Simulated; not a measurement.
Reactions of `C#CC[SiH2][GaH2]`.

Calculated with an electronic-structure code (gas phase, PBE0-D4/def2-TZVP geometries, no zero-point term in ΔE). CCSD(T)/CBS is the MP2 limit (def2-TZVPP, def2-QZVPP) plus CCSD(T) − MP2 in def2-TZVPP, frozen cores. This one scheme is used for every species. DFT in def2-TZVPP. def2 core potentials past Kr. For Ga, Sn outer-core shells are correlated without core-valence functions, which leaves a few kJ/mol of doubt a bond. Scalar relativity is left out up to krypton. Each species was taken in one conformer, which may not be the lowest. Close contacts that the SMILES don't draw, and that count in the energies: Ga···S 2.65 Å in `F[SiH](S)[O][GaH2]`; Ga···Cl 2.76 Å in `ClC[SiH2][GaH2]`.

```csv
reaction,CCSD(T)/CBS(def2) (kcal/mol)
`C#CC[SiH2][GaH2]` + `[CH3][AlH][OH]` → `C#C[O][AlH][CH3]` + `C[SiH2][GaH2]`,19.5
`C#CC[SiH2][GaH2]` + `O[SiH](F)S` → `F[SiH](S)[O][GaH2]` + `C#CC[SiH3]`,?
`C#CC[SiH2][GaH2]` + `BCBF` → `F[SiH2][GaH2]` + `BCBCC#C`,9.6
`C#CC[SiH2][GaH2]` + HCl → `ClC[SiH2][GaH2]` + `C#C`,14.2
`C#CC[SiH2][GaH2]` + `C[SiH3]` → `C[SiH2][GaH2]` + `C#CC[SiH3]`,5.5
`C#CC[SiH2][GaH2]` + `N[SiH3]` → `[SiH3]N[SiH2][GaH2]` + `C#CC`,-11.7
`C#CC[SiH2][GaH2]` + `CCl` → `ClC[SiH2][GaH2]` + `C#CC`,2.8
`C#CC[SiH2][GaH2]` + H₂ → `C[SiH2][GaH2]` + `C#C`,?
`C#CC[SiH2][GaH2]` + `C[SiH2]CCl` → `ClC[SiH2][GaH2]` + `C#CC[SiH2]C`,?
`C#CC[SiH2][GaH2]` + `[CH3][GaH][SnH3]` → `[GaH2][SiH2][SnH3]` + `C#C[CH2][GaH][CH3]`,7.0
```

Problem. Fill in the missing values. (Best estimate.)

Solution. The program gave: `C#CC[SiH2][GaH2]` + `O[SiH](F)S` → `F[SiH](S)[O][GaH2]` + `C#CC[SiH3]`: -16.3 kcal/mol; `C#CC[SiH2][GaH2]` + H₂ → `C[SiH2][GaH2]` + `C#C`: -5.0 kcal/mol; `C#CC[SiH2][GaH2]` + `C[SiH2]CCl` → `ClC[SiH2][GaH2]` + `C#CC[SiH2]C`: +1.7 kcal/mol.

Largest T1 diagnostic: 0.016, for `BCBCC#C`.

Wall times of runs on species here (2 to 14 atoms): PBE0-D4/def2-TZVPP single point (24 runs), 0.05 to 5.5 s each; MP2/def2-QZVPP single point (17 runs), 9 to 51 s each; PBE0-D4/def2-TZVP relaxation (24 runs), 0.15 s to 2.5 min each; PBE0-D4/def2-TZVP vibrational analysis (23 runs), 0.15 s to 4.3 min each. They ran on 2 to 4 threads of various AMD EPYC, Arm Neoverse and Intel Xeon processors (where recorded). Some hosts were shared with other jobs. The program was a development build.
